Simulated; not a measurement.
Correlation energies from several functionals, in hartree. Species: Cu [Ar] 3d10 4s1; In39+ [Ne]; Ca [Ar] 4s2; Er56+ [Ne] 3s2; Re [Xe] 4f14 5d5 6s2. Method: non-relativistic Kohn-Sham, exchange-only PBE, spin-polarised, spherical densities, point nucleus; computed with a radial shooting solver on a logarithmic mesh with Libxc functionals. Every spin shell is full or empty, so the densities are truly spherical. Functionals are evaluated on that one density, not self-consistently.

functional       Cu     In39+        Ca     Er56+       Re
PW92        -2.5410   -1.2965   -1.5748   -1.6057  -7.6633
VWN5        -2.5531   -1.3006   -1.5818   -1.6104  -7.6955
Wigner      -1.5123  -0.55754   -1.0181  -0.66901  -3.9436
Chachiyo    -2.5009   -1.2891   -1.5474   -1.5976  -7.5729
PBEsol      -1.5361  -0.53240  -0.89818  -0.61809  -5.0164
PW91        -1.4535  -0.54476  -0.84467  -0.64476  -4.8025
OP (B88)    -1.3162  -0.51278  -0.79519  -0.60968  -3.8955
Tao-Mo      -1.2749  -0.40880  -0.71509  -0.47278  -4.3660

Run times: 5 timed runs behind this took 0.13 to 0.42 s of wall time each (median 0.23 s), on one thread (processor not recorded).
